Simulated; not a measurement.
The numbers below are computed, except where a source is named.
Initial-state core-level shifts of neutral francium when its valence configuration changes from [Rn] 7s1. Code: a radial shooting solver on a logarithmic mesh with Libxc functionals. Model: scalar-relativistic Kohn-Sham, PBE, spin-polarised, spherical densities, point nucleus; open shells are filled with parallel spins first (spin-orbit coupling, left out, can overturn this in heavy ions). Shifts are changes of the shell-averaged eigenvalues in eV (positive: less bound).

valence	2p	3s	3p	6s
6d1	-0.589	-0.590	-0.590	-0.545
7p1	-1.489	-1.491	-1.491	-1.484
7s0.5 7p0.5	-0.765	-0.766	-0.766	-0.764

Cost: 4 timed runs behind this took 0.39 to 0.55 s of wall time each, on one thread (processor not recorded).
